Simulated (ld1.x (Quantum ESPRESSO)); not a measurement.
# Pseudopotential generation for rhenium: TM, PBE, scalar-relativistic.

Input for ld1.x (Quantum ESPRESSO) 7.5:

```
&input
   title='Re', zed=75., rel=1, dft='PBE', iswitch=3,
   config='[Xe] 4f14 5d5 6s1.75 6p0.25',
   nld=3, rlderiv=3.35, eminld=-2.0, emaxld=5.0, deld=0.02
 /
 &inputp
   pseudotype=2, tm=.true., lloc=2,
   nlcc=.false.,
   file_pseudopw='Re.UPF', file_wfcaegen='ae.wfc', file_wfcncgen='nc.wfc', file_beta='beta', file_chi='chi'
 /
3
6S  1  0   1.75   0.00  2.15  2.15  0.0
6P  2  1   0.25   0.00  3.10  3.10  0.0
5D  3  2   5.00   0.00  1.80  1.80  0.0
 &test
   configts(1)='5d5 6s1.75 6p0.25'
 /
```

Command:

```bash
ld1.x < Re.in > Re.out
```

Resulting log (shortened: banner, matrices, multipoles, cross overlaps and the repeated all-electron block are left out):

```
Program LD1 v.7.5
     --------------------------- All-electron run ----------------------------

     Re
     scalar relativistic calculation

     atomic number is 75.00
     dft =PBE   lsd =0 sic =0 latt =0  beta=0.20 tr2=1.0E-14
     Exchange-correlation= PBE
                           (   1   4   3   4   0   0   0)
     mesh =1275 r(mesh) = 100.23444 a.u. xmin = -7.00 dx = 0.01250
     1 Ry =  13.60569312 eV, c = 137.03599908

     n l     nl                  e(Ry)          e(Ha)          e(eV)
     1 0     1S 1( 2.00)     -5267.5102     -2633.7551    -71668.1270
     2 0     2S 1( 2.00)      -913.3009      -456.6505    -12426.0923
     2 1     2P 1( 6.00)      -796.9311      -398.4655    -10842.7994
     3 0     3S 1( 2.00)      -211.4717      -105.7358     -2877.2190
     3 1     3P 1( 6.00)      -177.1642       -88.5821     -2410.4418
     4 0     4S 1( 2.00)       -44.1580       -22.0790      -600.7996
     4 1     4P 1( 6.00)       -32.9073       -16.4537      -447.7270
     3 2     3D 1(10.00)      -138.3041       -69.1520     -1881.7225
     5 0     5S 1( 2.00)        -6.2989        -3.1495       -85.7010
     5 1     5P 1( 6.00)        -3.4885        -1.7442       -47.4628
     4 2     4D 1(10.00)       -18.7994        -9.3997      -255.7793
     4 3     4F 1(14.00)        -3.1425        -1.5713       -42.7560
     5 2     5D 1( 5.00)        -0.4247        -0.2124        -5.7788
     6 0     6S 1( 1.75)        -0.4595        -0.2297        -6.2516
     6 1     6P 1( 0.25)        -0.1140        -0.0570        -1.5511

     final scf error:  1.8E-15 reached in  25 iterations

     Etot =  -33384.378281 Ry,  -16692.189141 Ha, -454217.605993 eV

     Ekin =   36900.388359 Ry,   18450.194180 Ha,  502055.360136 eV
     Encl =  -82645.817251 Ry,  -41322.908625 Ha,-1124453.627416 eV
     Eh   =   13021.766885 Ry,    6510.883442 Ha,  177170.164152 eV
     Exc  =    -660.716274 Ry,    -330.358137 Ha,   -8989.502865 eV

     normalization and overlap integrals

     s(1S/1S) =  1.000000  <r> =   0.0180  <r2> =    0.0004  r(max) =   0.0112
     s(2S/2S) =  1.000000  <r> =   0.0762  <r2> =    0.0069  r(max) =   0.0644
     s(2P/2P) =  1.000000  <r> =   0.0683  <r2> =    0.0057  r(max) =   0.0527
     s(3S/3S) =  1.000000  <r> =   0.1974  <r2> =    0.0446  r(max) =   0.1818
     s(3P/3P) =  1.000000  <r> =   0.1979  <r2> =    0.0454  r(max) =   0.1795
     s(4S/4S) =  1.000000  <r> =   0.4405  <r2> =    0.2190  r(max) =   0.4148
     s(4P/4P) =  1.000000  <r> =   0.4686  <r2> =    0.2497  r(max) =   0.4306
     s(3D/3D) =  1.000000  <r> =   0.1792  <r2> =    0.0376  r(max) =   0.1470
     s(5S/5S) =  1.000000  <r> =   1.0356  <r2> =    1.2048  r(max) =   0.9347
     s(5P/5P) =  1.000000  <r> =   1.2079  <r2> =    1.6542  r(max) =   1.0592
     s(4D/4D) =  1.000000  <r> =   0.5000  <r2> =    0.2895  r(max) =   0.4415
     s(4F/4F) =  1.000000  <r> =   0.5805  <r2> =    0.4193  r(max) =   0.4148
     s(5D/5D) =  1.000000  <r> =   1.9209  <r2> =    4.4847  r(max) =   1.4120
     s(6S/6S) =  1.000000  <r> =   3.0523  <r2> =   10.6591  r(max) =   2.5409
     s(6P/6P) =  1.000000  <r> =   4.7312  <r2> =   26.5233  r(max) =   3.6057

     ------------------------ End of All-electron run ------------------------

     --------------------- Generating NC pseudopotential ---------------------

      Generating local pot.: lloc=2, matching radius rcloc =   1.8000

      Wfc   6S  rcut= 2.133  Using Troullier-Martins method

      Wfc   6P  rcut= 3.103  Using Troullier-Martins method

     ------------------- End of pseudopotential generation -------------------

     Computing logarithmic derivative in   3.36619
     Computing logarithmic derivative in   3.36619
     Computing the partial wave expansion
     R is outside the sphere for l=    0 j= 0.00
     R is outside the sphere for l=    1 j= 0.00
       no projector for channel:   2

     ---------------------- Testing the pseudopotential ----------------------

     Re
     scalar relativistic calculation

     atomic number is 75.00   valence charge is  7.00
     dft =PBE   lsd =0 sic =0 latt =0  beta=0.20 tr2=1.0E-14
     mesh =1275 r(mesh) = 100.23444 xmin = -7.00 dx = 0.01250

     n l     nl             e AE (Ry)        e PS (Ry)    De AE-PS (Ry)
     3 2     5D   1( 5.00)       -0.42474       -0.42474        0.00000
     1 0     6S   1( 1.75)       -0.45949       -0.45949       -0.00000
     2 1     6P   1( 0.25)       -0.11400       -0.11400       -0.00000

     eps = 9.4E-15  iter = 15

     Etot =  -33384.378281 Ry,  -16692.189141 Ha, -454217.605993 eV
     Etotps =   -21.282632 Ry,     -10.641316 Ha,    -289.564955 eV

     Ekin =      18.278206 Ry,       9.139103 Ha,     248.687663 eV
     Encl =     -55.754714 Ry,     -27.877357 Ha,    -758.581535 eV
     Ehrt =      19.623787 Ry,       9.811893 Ha,     266.995218 eV
     Ecxc =      -4.401566 Ry,      -2.200783 Ha,     -59.886360 eV
     Epseu=       0.971656 Ry,       0.485828 Ha,      13.220060 eV

     ---------------------- End of pseudopotential test ----------------------
```

Note: ghost states, extra bound levels that the all-electron valence spectrum of the same l lacks: s at -47.4 eV, p at -8.9 eV. A true bound ghost makes a file unfit for plane-wave use.

Generation and configuration tests took about 5.1 s on one core of a shared server CPU.
